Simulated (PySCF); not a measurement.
Level of theory: TPSSh-D3(BJ)/def2-TZVP // B3LYP-D3(BJ)/def2-TZVP in PySCF.

```python
import json, numpy as np
from pyscf import gto, dft
from fastk import lowrank_exchange
atoms = """
C     -0.950905    -0.125804    -0.187136
C      0.360825     0.581374    -0.024253
O      0.547173     1.757117    -0.193459
C      1.488618    -0.289411     0.379988
N      2.350244    -0.984115     0.693975
H     -0.853326    -0.913888    -0.937902
H     -1.716678     0.586939    -0.483237
H     -1.225948    -0.612208     0.752023
"""
def scf(charge, spin, dm0=None):
    mol = gto.M(atom=atoms, basis='def2-tzvp', ecp={}, charge=charge, spin=spin, verbose=4, max_memory=3780)
    mf = dft.KS(mol, xc='tpssh').density_fit(auxbasis="def2-universal-jkfit")
    mf.disp = 'd3bj'
    mf.grids.level = 3
    mf.conv_tol = 1e-8
    mf.max_cycle = 60
    mf.kernel(dm0)
    if not mf.converged:
        mf = mf.newton().run(mf.mo_coeff, mf.mo_occ).undo_soscf()
    return mf
mf = scf(0, 0)
lowrank_exchange(mf)  # same exchange matrices as the stock routine, built faster for response steps
e, occ = np.ravel(mf.mo_energy), np.ravel(mf.mo_occ)
ev = 27.211386245988
occupied, empty = np.sort(e[occ > 0]) * ev, np.sort(e[occ == 0]) * ev
print("highest occupied levels (eV):", np.round(occupied[-6:], 3))
print("lowest empty levels (eV):", np.round(empty[:6], 3))
res = dict(converged=bool(mf.converged), energy=mf.e_tot, dispersion=float(mf.get_dispersion()) if mf.do_disp() else 0.0, nlc=bool(mf.do_nlc()), nao=mf.mol.nao, cycles=mf.cycles,
           occupied=occupied[-8:].tolist(), empty=empty[:8].tolist(), dipole=mf.dip_moment().tolist(), s2=float(mf.spin_square()[0]),
           mulliken=mf.mulliken_pop(verbose=3)[1].tolist(), meta_lowdin=mf.mulliken_meta(verbose=3)[1].tolist())
mf.grids = dft.gen_grid.Grids(mf.mol).set(level=2).build()  # coarser grid for the response steps
for singlet, n in ((True, 6), (False, 3)):
    td = mf.TDA(); td.singlet = singlet; td.nstates = n; td.conv_tol = 1e-4; td.kernel(); td.analyze(verbose=3)
    res["singlets" if singlet else "triplets"] = dict(e=(td.e * ev).tolist(), converged=np.ravel(td.converged).tolist(), f=td.oscillator_strength().tolist() if singlet else None)
dm = mf.make_rdm1()
res["vertical"] = []
for charge, spin in [(1, 1)]:
    ion = scf(charge, spin, np.array([dm / 2, dm / 2]) if dm.ndim == 2 else dm.sum(0))
    res["vertical"].append(dict(charge=charge, spin=spin, energy=ion.e_tot, converged=bool(ion.converged), s2=float(ion.spin_square()[0]), homo=float(np.ravel(ion.mo_energy)[np.ravel(ion.mo_occ) > 0].max() * ev)))
json.dump(res, open("result.json", "w"))
```

Output (fastk is a local helper that only speeds up exchange builds; the second block of atomic charges is the meta-Löwdin one):

```
nuclear repulsion = 143.138735689573
number of shells = 67
number of NR pGTOs = 254
number of NR cGTOs = 173
basis = def2-tzvp
ecp = {}

******** <class 'pyscf.df.df_jk.DFRKS'> ********
method = DFRKS
initial guess = minao
damping factor = 0
level_shift factor = 0
DIIS = <class 'pyscf.scf.diis.CDIIS'>
diis_start_cycle = 1
diis_space = 8
diis_damp = 0
SCF conv_tol = 1e-08
SCF conv_tol_grad = None
SCF max_cycles = 60
direct_scf = False
XC library pyscf.dft.libxc version 7.1.2
    S. Lehtola, C. Steigemann, M. J. T. Oliveira, and M. A. L. Marques,  SoftwareX 7, 1–5 (2018)
XC functionals = tpssh
    V. N. Staroverov, G. E. Scuseria, J. Tao, and J. P. Perdew,  J. Chem. Phys. 119, 12129 (2003)
radial grids:
    Treutler-Ahlrichs [JCP 102, 346 (1995); DOI:10.1063/1.469408] (M4) radial grids

becke partition: Becke, JCP 88, 2547 (1988); DOI:10.1063/1.454033
grids dens level: 3
symmetrized grids: False
small_rho_cutoff = 0
Initial guess from minao.
tot grids = 99768
******** <class 'pyscf.df.df.DF'> ********
auxbasis = def2-universal-jkfit
Calc dispersion correction with DFTD3.
Parameters: xc=tpssh, version=d3bj, atm=False
init E= -246.71147698562
  HOMO = -0.352113590094987  LUMO = -0.147944833707385  gap/eV = 5.55571
cycle= 1 E= -246.012885234908  delta_E= 0.699  |g|= 0.91  |ddm|= 2.37
  HOMO = -0.146932321662565  LUMO = -0.0488968754239778  gap/eV = 2.66768
cycle= 2 E= -245.099510174027  delta_E= 0.913  |g|= 2.31  |ddm|= 3.83
  HOMO = -0.278892679379485  LUMO = -0.100269106139969  gap/eV = 4.86060
cycle= 3 E= -246.167523680265  delta_E= -1.07  |g|= 0.18  |ddm|= 3.23
  HOMO = -0.291727171062135  LUMO = -0.114819742967423  gap/eV = 4.81390
cycle= 4 E= -246.17370229898  delta_E= -0.00618  |g|= 0.0897  |ddm|= 0.186
  HOMO = -0.287624356055169  LUMO = -0.112511913410099  gap/eV = 4.76505
cycle= 5 E= -246.175159164959  delta_E= -0.00146  |g|= 0.0427  |ddm|= 0.0622
  HOMO = -0.289521785845285  LUMO = -0.111950987849355  gap/eV = 4.83195
cycle= 6 E= -246.175535714878  delta_E= -0.000377  |g|= 0.0119  |ddm|= 0.0364
  HOMO = -0.288389531331415  LUMO = -0.110790397048333  gap/eV = 4.83272
cycle= 7 E= -246.17556463441  delta_E= -2.89e-05  |g|= 0.00309  |ddm|= 0.0111
  HOMO = -0.288838899645398  LUMO = -0.111049869371882  gap/eV = 4.83789
cycle= 8 E= -246.175566774402  delta_E= -2.14e-06  |g|= 0.000261  |ddm|= 0.00395
  HOMO = -0.28885994732423  LUMO = -0.111054183591541  gap/eV = 4.83834
cycle= 9 E= -246.175566786375  delta_E= -1.2e-08  |g|= 0.000101  |ddm|= 0.000312
  HOMO = -0.288847422108542  LUMO = -0.111045109482646  gap/eV = 4.83825
cycle= 10 E= -246.175566788879  delta_E= -2.5e-09  |g|= 2.39e-05  |ddm|= 0.00011
  HOMO = -0.288850794241466  LUMO = -0.111049138139389  gap/eV = 4.83823
Extra cycle  E= -246.175566788773  delta_E= 1.06e-10  |g|= 3.28e-05  |ddm|= 4.17e-05
converged SCF energy = -246.175566788773
highest occupied levels (eV): [-11.593 -10.847 -10.298  -9.611  -9.595  -7.86 ]
lowest empty levels (eV): [-3.022 -0.241  0.619  1.14   1.904  2.559]
Calc dispersion correction with DFTD3.
Parameters: xc=tpssh, version=d3bj, atm=False
Dipole moment(X, Y, Z, Debye): -3.32635, -0.78073, -0.59349
 ** Mulliken atomic charges  **
charge of    0C =     -0.33448
charge of    1C =      0.27291
charge of    2O =     -0.21315
charge of    3C =     -0.22552
charge of    4N =      0.04910
charge of    5H =      0.14930
charge of    6H =      0.15255
charge of    7H =      0.14929
 ** Mulliken atomic charges  **
charge of    0C =     -0.36169
charge of    1C =      0.37566
charge of    2O =     -0.34124
charge of    3C =      0.05309
charge of    4N =     -0.15950
charge of    5H =      0.14577
charge of    6H =      0.14216
charge of    7H =      0.14575
tot grids = 71944

******** <class 'pyscf.tdscf.rks.TDA'> for <class 'pyscf.df.df_jk.DFRKS'> ********
nstates = 6 singlet
deg_eia_thresh = 1.000e-03
wfnsym = None
conv_tol = 0.0001
eigh lindep = 1e-12
eigh level_shift = 0
eigh max_cycle = 100

Excitation energies (eV)
[4.01467661 5.83953958 6.67879387 6.85186637 7.15012685 7.9525002 ]

** Singlet excitation energies and oscillator strengths **
Excited State   1:      4.01468 eV    308.83 nm  f=0.0004
Excited State   2:      5.83954 eV    212.32 nm  f=0.0000
Excited State   3:      6.67879 eV    185.64 nm  f=0.0684
Excited State   4:      6.85187 eV    180.95 nm  f=0.0076
Excited State   5:      7.15013 eV    173.40 nm  f=0.0250
Excited State   6:      7.95250 eV    155.91 nm  f=0.0052

******** <class 'pyscf.tdscf.rks.TDA'> for <class 'pyscf.df.df_jk.DFRKS'> ********
nstates = 3 triplet
deg_eia_thresh = 1.000e-03
wfnsym = None
conv_tol = 0.0001
eigh lindep = 1e-12
eigh level_shift = 0
eigh max_cycle = 100

Excitation energies (eV)
[3.36246388 4.8012905  5.44116418]

** Triplet excitation energies and oscillator strengths **
Excited State   1:      3.36246 eV    368.73 nm  f=0.0000
Excited State   2:      4.80129 eV    258.23 nm  f=0.0000
Excited State   3:      5.44116 eV    227.86 nm  f=0.0000

nuclear repulsion = 143.138735689573
number of shells = 67
number of NR pGTOs = 254
number of NR cGTOs = 173
basis = def2-tzvp
ecp = {}

******** <class 'pyscf.df.df_jk.DFUKS'> ********
method = DFUKS
initial guess = minao
damping factor = 0
level_shift factor = 0
DIIS = <class 'pyscf.scf.diis.CDIIS'>
diis_start_cycle = 1
diis_space = 8
diis_damp = 0
SCF conv_tol = 1e-08
SCF conv_tol_grad = None
SCF max_cycles = 60
direct_scf = False
number electrons alpha = 18  beta = 17
XC library pyscf.dft.libxc version 7.1.2
    S. Lehtola, C. Steigemann, M. J. T. Oliveira, and M. A. L. Marques,  SoftwareX 7, 1–5 (2018)
XC functionals = tpssh
    V. N. Staroverov, G. E. Scuseria, J. Tao, and J. P. Perdew,  J. Chem. Phys. 119, 12129 (2003)
radial grids:
    Treutler-Ahlrichs [JCP 102, 346 (1995); DOI:10.1063/1.469408] (M4) radial grids

becke partition: Becke, JCP 88, 2547 (1988); DOI:10.1063/1.454033
grids dens level: 3
symmetrized grids: False
small_rho_cutoff = 0
tot grids = 99768
******** <class 'pyscf.df.df.DF'> ********
auxbasis = def2-universal-jkfit
Calc dispersion correction with DFTD3.
Parameters: xc=tpssh, version=d3bj, atm=False
init E= -246.175566788773
  alpha nocc = 18  HOMO = -0.288849666486659  LUMO = -0.111045335734815
  beta  nocc = 17  HOMO = -0.352597392067718  LUMO = -0.288849666486652

WARN: HOMO -0.288849666486659 >= LUMO -0.288849666486652

cycle= 1 E= -245.67671353523  delta_E= 0.499  |g|= 0.44  |ddm|= 0.655
  alpha nocc = 18  HOMO = -0.567693670254228  LUMO = -0.461719788434927
  beta  nocc = 17  HOMO = -0.581292863836708  LUMO = -0.56055213021806
  HOMO = -0.567693670254  LUMO = -0.560552130218  gap/eV = 0.19433
cycle= 2 E= -244.624647413181  delta_E= 1.05  |g|= 1.49  |ddm|=  1.2
  alpha nocc = 18  HOMO = -0.638624953391409  LUMO = -0.407937028313501
  beta  nocc = 17  HOMO = -0.635602752163946  LUMO = -0.555270085904194
  HOMO = -0.635602752164  LUMO = -0.555270085904  gap/eV = 2.18596
cycle= 3 E= -245.689027540995  delta_E= -1.06  |g|= 0.436  |ddm|= 1.02
  alpha nocc = 18  HOMO = -0.610961387677018  LUMO = -0.392691393534982
  beta  nocc = 17  HOMO = -0.599968379887069  LUMO = -0.529954440083262
  HOMO = -0.599968379887  LUMO = -0.529954440083  gap/eV = 1.90518
cycle= 4 E= -245.767393233034  delta_E= -0.0784  |g|= 0.132  |ddm|= 0.276
  alpha nocc = 18  HOMO = -0.578172107185882  LUMO = -0.373146601360137
  beta  nocc = 17  HOMO = -0.574683907899623  LUMO = -0.511204138356426
  HOMO = -0.5746839079  LUMO = -0.511204138356  gap/eV = 1.72737
cycle= 5 E= -245.773498578371  delta_E= -0.00611  |g|= 0.0547  |ddm|= 0.101
  alpha nocc = 18  HOMO = -0.587615244132441  LUMO = -0.380048484737614
  beta  nocc = 17  HOMO = -0.58519683156013  LUMO = -0.510615733651818
  HOMO = -0.58519683156  LUMO = -0.510615733652  gap/eV = 2.02946
cycle= 6 E= -245.774971720955  delta_E= -0.00147  |g|= 0.0167  |ddm|= 0.0475
  alpha nocc = 18  HOMO = -0.587446292418769  LUMO = -0.379174272009585
  beta  nocc = 17  HOMO = -0.585198509031396  LUMO = -0.509489849326918
  HOMO = -0.585198509031  LUMO = -0.509489849327  gap/eV = 2.06014
cycle= 7 E= -245.775063107727  delta_E= -9.14e-05  |g|= 0.0103  |ddm|= 0.0133
  alpha nocc = 18  HOMO = -0.586553161387656  LUMO = -0.380168074652577
  beta  nocc = 17  HOMO = -0.58441755914734  LUMO = -0.509547726982291
  HOMO = -0.584417559147  LUMO = -0.509547726982  gap/eV = 2.03731
cycle= 8 E= -245.77512069581  delta_E= -5.76e-05  |g|= 0.00429  |ddm|= 0.00843
  alpha nocc = 18  HOMO = -0.58622505470317  LUMO = -0.380449544609338
  beta  nocc = 17  HOMO = -0.584169245057618  LUMO = -0.509620803194331
  HOMO = -0.584169245058  LUMO = -0.509620803194  gap/eV = 2.02857
cycle= 9 E= -245.775133580678  delta_E= -1.29e-05  |g|= 0.000838  |ddm|= 0.00483
  alpha nocc = 18  HOMO = -0.586113282649847  LUMO = -0.38054710568375
  beta  nocc = 17  HOMO = -0.58407871136141  LUMO = -0.509675632159286
  HOMO = -0.584078711361  LUMO = -0.509675632159  gap/eV = 2.02461
cycle= 10 E= -245.775134653728  delta_E= -1.07e-06  |g|= 0.00063  |ddm|= 0.00148
  alpha nocc = 18  HOMO = -0.586182251425054  LUMO = -0.38052649641887
  beta  nocc = 17  HOMO = -0.584155934714222  LUMO = -0.509654188538217
  HOMO = -0.584155934714  LUMO = -0.509654188538  gap/eV = 2.02730
cycle= 11 E= -245.775135058499  delta_E= -4.05e-07  |g|= 0.000393  |ddm|= 0.000781
  alpha nocc = 18  HOMO = -0.586140232206249  LUMO = -0.380586693208258
  beta  nocc = 17  HOMO = -0.584149851203234  LUMO = -0.509681655987983
  HOMO = -0.584149851203  LUMO = -0.509681655988  gap/eV = 2.02638
cycle= 12 E= -245.775135433258  delta_E= -3.75e-07  |g|= 9.5e-05  |ddm|= 0.00113
  alpha nocc = 18  HOMO = -0.586121266795882  LUMO = -0.380579360786989
  beta  nocc = 17  HOMO = -0.584141219376874  LUMO = -0.509669388970252
  HOMO = -0.584141219377  LUMO = -0.50966938897  gap/eV = 2.02648
cycle= 13 E= -245.775135451281  delta_E= -1.8e-08  |g|= 6.38e-05  |ddm|= 0.000225
  alpha nocc = 18  HOMO = -0.58611883144081  LUMO = -0.380586064880411
  beta  nocc = 17  HOMO = -0.584146543407269  LUMO = -0.509673511141049
  HOMO = -0.584146543407  LUMO = -0.509673511141  gap/eV = 2.02651
cycle= 14 E= -245.775135456618  delta_E= -5.34e-09  |g|= 2.06e-05  |ddm|= 0.000128
  alpha nocc = 18  HOMO = -0.586123475669547  LUMO = -0.380586096762649
  beta  nocc = 17  HOMO = -0.584152087595083  LUMO = -0.509669693073374
  HOMO = -0.584152087595  LUMO = -0.509669693073  gap/eV = 2.02677
Extra cycle  E= -245.775135456383  delta_E= 2.36e-10  |g|= 4.29e-05  |ddm|= 4.44e-05
converged SCF energy = -245.775135456383  <S^2> = 0.75687093  2S+1 = 2.0068592
```

Cost: around 9 core-minutes (rough).
